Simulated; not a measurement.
A set of 12 reactions (redistribution), with CCSD(T)/CBS values in kJ/mol:

```csv
reaction,ΔE
`[OH][In]([OH])[Br]` + `FBF` → `[OH][InH][OH]` + `FB(F)Br`,66.4
`[GeH3][CH2][TeH]` + `[SiH3][SiH2]S` → `[SiH3][SiH2][TeH]` + `S[CH2][GeH3]`,13.6
`C[O][Sn]([F])([F])[O]C` + `[CH3][Ga]([F])[F]` → `C[O][Sn]([F])([F])[F]` + `C[O][Ga]([CH3])[F]`,12.1
`C=C[SiH2]O[SiH](F)F` + `OB([SiH3])Cl` → `C=C[SiH2]B(O)Cl` + `F[SiH](F)O[SiH3]`,15.7
`[NH2][AlH][OH]` + `BCB(C)C` → `B[CH2][AlH][OH]` + `CB(C)N`,-56.3
`[CH3][SnH]([OH])[F]` + `F[SiH2][SnH3]` → `[OH][SnH2][F]` + `[CH3][SnH2][SiH2]F`,14.1
`C=C(S)[SiH2]Cl` + `N#CBCl` → `C=C([SiH3])S` + `N#CB(Cl)Cl`,21.3
`F[SiH2]O[SiH2]Cl` + `[CH3][Zn][CH2]O` → `[CH3][Zn][SiH2]Cl` + `OCO[SiH2]F`,106.8
`[CH3][In]([OH])[Cl]` + `C[Si]1(Cl)CC1` → `[OH][In]([Cl])[Cl]` + `C[Si]1(C)CC1`,-13.7
`C[O][Sn]([F])([F])[O]C` + `C[SiH](Cl)[GeH3]` → `C[O][Sn]([F])([F])[GeH3]` + `CO[SiH](C)Cl`,-149.1
`[CH3][GeH]([F])[SiH3]` + `[SiH3][SiH2]BS` → `[CH3][GeH]([SiH3])[SH]` + `FB[SiH2][SiH3]`,-17.6
`[OH][SnH2][SeH]` + `C[O][SnH3]` → `C[O][SnH2][SeH]` + `[OH][SnH3]`,-0.6
```

Program: an electronic-structure code. Geometries: PBE0-D4/def2-TZVP. ΔE: electronic, gas phase. CCSD(T)/CBS adds triple-zeta CCSD(T) − MP2 to the extrapolated MP2 energy (def2 sets, frozen cores). This one scheme is used for every species. Functionals use def2-TZVPP. B3LYP here is the variant with VWN-RPA as its local correlation; programs differ in this. Elements past krypton have def2 core potentials. For Br, Ga, Ge, In, Se, Sn, Te outer-core shells are correlated without core-valence functions, which leaves a few kJ/mol of doubt a bond. Scalar relativity is left out up to krypton. Each species was taken in one conformer, which may not be the lowest.

**Question.** Give the mean, mean absolute and largest difference (level minus CCSD(T)/CBS, kJ/mol) for: PBE-D4, PBE0-D4, B3LYP-D4, ωB97M-V, r2SCAN, PBE0, B3LYP, MP2/def2-TZVPP, CCSD/def2-TZVPP, MP2/def2-QZVPP, SCS-MP2/def2-QZVPP, HF/CBS(def2), MP2/CBS(def2), CCSD/CBS(def2). (An estimate is asked.)

**Answer.** Computed: 
```json
{"level": "PBE-D4", "mean": "-4.4", "mean absolute": "6.3", "largest": "-21.9"}
{"level": "PBE0-D4", "mean": "-4.2", "mean absolute": "4.6", "largest": "-19.8"}
{"level": "B3LYP-D4", "mean": "-2.3", "mean absolute": "2.8", "largest": "-9.5"}
{"level": "ωB97M-V", "mean": "-2.7", "mean absolute": "3.1", "largest": "-10.2"}
{"level": "r2SCAN", "mean": "-2.3", "mean absolute": "4.0", "largest": "-9.8"}
{"level": "PBE0", "mean": "-4.2", "mean absolute": "5.0", "largest": "-20.7"}
{"level": "B3LYP", "mean": "-2.3", "mean absolute": "3.3", "largest": "-9.6"}
{"level": "MP2/def2-TZVPP", "mean": "0.1", "mean absolute": "3.0", "largest": "9.3"}
{"level": "CCSD/def2-TZVPP", "mean": "-1.0", "mean absolute": "1.7", "largest": "-3.2"}
{"level": "MP2/def2-QZVPP", "mean": "0.8", "mean absolute": "2.6", "largest": "12.2"}
{"level": "SCS-MP2/def2-QZVPP", "mean": "1.1", "mean absolute": "2.3", "largest": "9.5"}
{"level": "HF/CBS(def2)", "mean": "-0.1", "mean absolute": "7.3", "largest": "18.0"}
{"level": "MP2/CBS(def2)", "mean": "1.1", "mean absolute": "2.7", "largest": "12.2"}
{"level": "CCSD/CBS(def2)", "mean": "0.1", "mean absolute": "1.4", "largest": "-4.0"}
```

The largest T1 diagnostic in the set is 0.017, for `[OH][InH][OH]` (customary mark 0.02).

CCSD(T)/CBS is a level of theory with its own doubt, and the functionals carry their triple-zeta basis error, so these figures describe this set and don't rank the functionals.

Wall times of runs on species here (4 to 15 atoms): PBE-D4/def2-TZVPP single point (47 runs), 0.75 to 6 s each on 2 to 4 threads, plus one NVIDIA H100 GPU for 3 of the runs; B3LYP-D4/def2-TZVPP single point (47 runs), 0.85 to 13 s each on 2 to 4 threads, plus one NVIDIA H100 GPU for 3 of the runs; wB97M-V/def2-TZVPP single point (47 runs), 2.9 to 27 s each on 2 to 4 threads, plus one NVIDIA H100 GPU for 3 of the runs; CCSD(T)/def2-QZVPP single point (6 runs), 4.2 s to 1.9 min each on 2 to 4 threads, plus one NVIDIA H100 GPU for 4 of the runs; PBE0-D4/def2-TZVP relaxation (47 runs), 5.5 s to 2.4 min each on 2 to 4 threads, plus one NVIDIA H100 GPU for 5 of the runs; PBE0-D4/def2-TZVP vibrational analysis (35 runs), 14 s to 7.6 min each on 2 to 4 threads, plus one NVIDIA H100 GPU for 3 of the runs. They ran on various AMD EPYC, Arm Neoverse and Intel Xeon processors (where recorded). Some hosts and some GPUs were shared, and the program was a development build.
